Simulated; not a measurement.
C₂F₄, charge +1, doublet, at a GFN2-xTB geometry (a state made from the parent by changing its charge; the spin is typed, not shown lowest); MP2/STO-3G run with an electronic-structure code.

This input is right and runs as meant.

Here is a job for the program.
Input:
```yaml
crystal:
  periodic: [false, false, false]
  atoms:
    - {symbol: F, position_ang: [-1.35271688, 0.00082784, 1.12268403]}
    - {symbol: C, position_ang: [-0.70852094, -0.02613901, 0.02292277]}
    - {symbol: F, position_ang: [-1.41862743, -0.10306927, -1.03302276]}
    - {symbol: C, position_ang: [0.70852094, 0.02613901, -0.02292277]}
    - {symbol: F, position_ang: [1.35271688, -0.00082784, -1.12268403]}
    - {symbol: F, position_ang: [1.41862743, 0.10306927, 1.03302276]}
basis:
  gaussian:
    orbitals: STO-3G
total_charge: 1
magnetization: {spin_polarized: true, initial_magnetization: 1}
correlation: {method: mp2}
```

It converges to -466.85062 Eh.

Edit:
```diff
 crystal:
-  periodic: [false, false, false]
   atoms:
```

Problem. What happens when this is run?

Solution. periodic was left out. The program stops before any SCF cycle: `Error: YAML parse error: error: line 2 column 3: crystal: missing field 'lattice' (a structure is typed as 'lattice' and 'atoms', a molecule's as 'atoms' in Å alone, or read from a run's directory, 'checkpoint')`.

Edit:
```diff
 crystal:
-  periodic: [false, false, false]
+  periodic: [true, true, true]
   atoms:
```

Problem. What happens when this is run?

Solution. periodic was left true beside a Gaussian basis. The program stops before any SCF cycle: `Error: YAML parse error: error: line 2 column 3: crystal: missing field 'lattice' (a structure is typed as 'lattice' and 'atoms', a molecule's as 'atoms' in Å alone, or read from a run's directory, 'checkpoint')`.

Edit:
```diff
   gaussian:
-    orbitals: STO-3G
+  orbitals: STO-3G
 total_charge: 1
```

Problem. What happens when this is run?

Solution. The block under gaussian lost its indent. The program stops before any SCF cycle: `Error: YAML parse error: error: line 11 column 11: 'gaussian:' is empty; name the basis at 'orbitals', or remove the key`.

Edit:
```diff
-    - {symbol: F, position_ang: [1.35271688, -0.00082784, -1.12268403]}
+    - {symbol: F, position_ang: [0.90177972, 0.01804895, -0.35285115]}
```

Problem. What does the program do after this edit?

Solution. Two atoms were placed far too close. The run ends without an error, but with the wrong result: -450.57510 Eh against -466.85062 Eh for the correct input (16.28 Eh). Signs: <S^2> 0.77 in place of 0.75.
